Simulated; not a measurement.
BH$_{6}$SSbSi, SMILES `SB[SiH2][SbH2]`. Total charge 0; spin multiplicity 1. Sb: def2 effective core potential.

Z-matrix (Å, degrees):
```
Si
B 1 1.991
Sb 1 2.586 2 105.8
H 1 1.489 2 115.0 3 -117.8
H 1 1.489 2 113.2 3 116.4
S 2 1.767 1 119.1 3 100.7
H 2 1.193 1 120.8 3 -75.2
H 3 1.709 1 91.2 2 -47.7
H 3 1.710 1 91.4 2 43.6
H 6 1.346 2 100.0 1 -174.6
```

(1) List the harmonic frequencies (cm⁻¹, unscaled) at PBE0-D4/def2-TZVP. (Estimate.)

(2) Is this a minimum?

(3) Give the ideal-gas thermochemistry at 298.15 K and 1 bar (rigid rotor, harmonic oscillator; point group C1, symmetry number 1).

## Answers

(1) The calculation gave: 41, 74, 121, 167, 297, 373, 430, 493, 534, 611, 673, 705, 765, 828, 839, 872, 925, 1054, 1957, 1964, 2205, 2216, 2644, 2682.

(2) Yes, all 24 modes are real.

(3) Zero-point energy 140.4 kJ/mol; H(298) − E = 163.9 kJ/mol; entropy 387.0 J/(mol·K), of which translation 174.9, rotation 122.3, vibration 89.8; G(298) − E = 48.5 kJ/mol. Modes under 100 cm⁻¹ are hindered rotations or soft bends, so the harmonic entropy is rough.

Wall times of runs on this molecule (10 atoms): PBE0-D4/def2-TZVP relaxation, 52 s; PBE0-D4/def2-TZVP vibrational analysis, 2.9 min. They ran on 4 threads of Arm Neoverse V1. The hosts were shared, so the times are rough. The program was a development build.
